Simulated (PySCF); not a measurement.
Work out the structure from these simulated measurements.

Formula: C3H11NOSi3.

* 13C NMR: chemical shifts (computed TMS as zero) by class: 123.3 (1 C), 11.0 (1 C), 10.1 (1 C) ppm [GIAO PBE0/pcSseg-1]
* Triplet: lowest triplet excitation (Tamm–Dancoff): 5.51 eV [TDA CAM-B3LYP/def2-SVPD]
* Dipole: 3.60 D [CAM-B3LYP/def2-SVPD]
* NMR, other nuclei: isotropic shieldings of nuclei other than C and H, by class: -113 (1 N), 323 (1 O), 350 (1 Si), 389 (1 Si), 461 (1 Si) ppm [GIAO PBE0/pcSseg-1]
* Rotational structure: rotational constants A, B, C: 1.880, 0.644, 0.560 GHz [PBE0-D3(BJ)/def2-SVP]
* Polarisability: 121.6 au [CAM-B3LYP/def2-SVPD]
* UV, strongest line: among the 10 lowest singlet transitions: S8 at 7.64 eV (162 nm, f = 0.100) [TDDFT CAM-B3LYP/def2-SVPD]
* 1H NMR: chemical shifts (computed TMS as zero) by class: 5.46 (1 H), 5.02 (3 H), 4.30 (1 H), 4.01 (1 H), 1.31 (3 H), 1.25 (1 H), 0.81 (1 H) ppm [GIAO PBE0/pcSseg-1]

The electronic properties come from PySCF, for the isolated species, density fitting. Levels stand in brackets. Isolated species at its PBE0-D3(BJ)/def2-SVP geometry (one conformer only). NMR classes are plain means over equivalent atoms (diastereotopic ones count apart unless rotation or inversion swaps them), as if these changed places fast.

Q: What is the compound? Reason from the data.

A: Numbering: `[CH3:1][CH2:2][Si@H:3]([O:4][SiH3:5])[SiH2:6][C:7]#[N:8]`. Its formula, C3H11NOSi3, gives 2 degrees of unsaturation: 0 rings and 2 π bonds in the structure found. 3 carbons fall into 3 classes; from least to most shielded: cyano carbon [C7] (123.3 ppm), sp3 carbon bound to silicon [C2] (11.0 ppm), methyl carbon [C1] (10.1 ppm). Hydrogen classes from least to most shielded: 1 H on an oxygen-bound silicon, Si3 (5.46 ppm), 3 H on an oxygen-bound silicon, Si5 (5.02 ppm), 1 H on an SiH2 silicon, Si6 (4.30 ppm), 1 H on an SiH2 silicon, Si6 (4.01 ppm), 3 H on a methyl carbon, C1 (1.31 ppm), 1 H on an sp3 carbon bound to silicon, C2 (1.25 ppm), 1 H on an sp3 carbon bound to silicon, C2 (0.81 ppm). The other shieldings belong to: -113 ppm, cyano nitrogen [N8]; 323 ppm, siloxane oxygen [O4]; 350 ppm, oxygen-bound silicon [Si3]; 389 ppm, oxygen-bound silicon [Si5]; 461 ppm, SiH2 silicon [Si6]. The optimised geometry has point group C1 and is an asymmetric top. Structure: `CC[Si@H](O[SiH3])[SiH2]C#N`. Computed isomers that give other values at the same levels: `CC#C[Si@@H](O)N([SiH3])[SiH3]` (13C chemical shifts (computed TMS as zero) by class: 114.1 (1 C), 84.8 (1 C), 5.5 (1 C) ppm); `C#C[SiH2]N([SiH3])[SiH2]OC` (13C chemical shifts (computed TMS as zero) by class: 103.4 (1 C), 88.3 (1 C), 54.3 (1 C) ppm); `CCO[Si@H](C#N)[SiH2][SiH3]` (13C chemical shifts (computed TMS as zero) by class: 126.0 (1 C), 65.1 (1 C), 19.6 (1 C) ppm). The assignments are read from this structure; whether some other isomer fits the data as well wasn't checked. The mirror image fits equally.

Shape of the structure used: `[CH3:1][CH2:2][Si@H:3]([O:4][SiH3:5])[SiH2:6][C:7]#[N:8]`: C1–C2–Si3–O4 66°, C2–Si3–O4–Si5 -37°, C2–Si3–Si6–C7 -44°.

Wall time of the runs with 19 atoms in the input: PBE0/pcSseg-1 NMR shielding (4 runs), 35 to 79 s each; TDDFT CAM-B3LYP/def2-SVPD, 4 min; PBE0-D3(BJ)/def2-SVP geometry optimisation, 5 min. They ran on one thread of Arm Neoverse N1 or Arm Neoverse V2. This isn't a like-for-like benchmark. The hosts were shared with other jobs.
